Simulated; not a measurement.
Consider the redistribution: `C[O][V](=[O])([OH])[OH]` + `[O]=[W]([OH])([F])=[S]` → `[O]=[V]([OH])([OH])[OH]` + `C[O][W](=[O])([F])=[S]`.

Computed with an electronic-structure code on PBE0-D4/def2-TZVP structures; ΔE is electronic, products minus reactants. CBS: MP2 limit from def2 TZ/QZ plus the TZ coupled-cluster correction, frozen cores. Elements past krypton have def2 core potentials. For V, W outer-core shells are correlated without core-valence functions, which leaves a few kJ/mol of doubt a bond. Scalar relativity is left out up to krypton. Each species was taken in one conformer, which may not be the lowest.

| species | CCSD(T)/CBS(def2) energy (Eh) |
| --- | --- |
| `C[O][V](=[O])([OH])[OH]` | -1285.35199 |
| `[O]=[W]([OH])([F])=[S]` | -715.66256 |
| `[O]=[V]([OH])([OH])[OH]` | -1246.10991 |
| `C[O][W](=[O])([F])=[S]` | -754.90807 |

(1) Work out ΔE.

Largest T1 diagnostic among the species: 0.032, so the coupled-cluster value is less sure than usual.

## Answers

(1) ΔE = (-1246.10991) + (-754.90807) − (-1285.35199) − (-715.66256) = -0.00343 Eh = -9.0 kJ/mol.

From BLYP to BHLYP (50 % exact exchange), in def2-TZVPP and without D4, ΔE moves by −3.6 kJ/mol. Leaving LDA and LC-ωPBE aside and taking each functional with its dispersion term where it has one, the values, not all of them listed here, spread over 5.4 kJ/mol, from BHLYP-D4 to B97M-V.

Wall-clock times of runs on species here (6 to 11 atoms): LC-wPBE/def2-TZVPP single point (3 runs), 2.5 to 4.2 s each on 3 to 4 threads, plus one NVIDIA H100 GPU for one of the runs; CCSD(T)/def2-TZVPP single point (4 runs), 13 s to 11 min each on 3 to 4 threads, plus one NVIDIA H100 GPU for one of the runs. They ran on Arm Neoverse V1 or Arm Neoverse V2 (where recorded). Some hosts and some GPUs were shared, and the program was a development build.
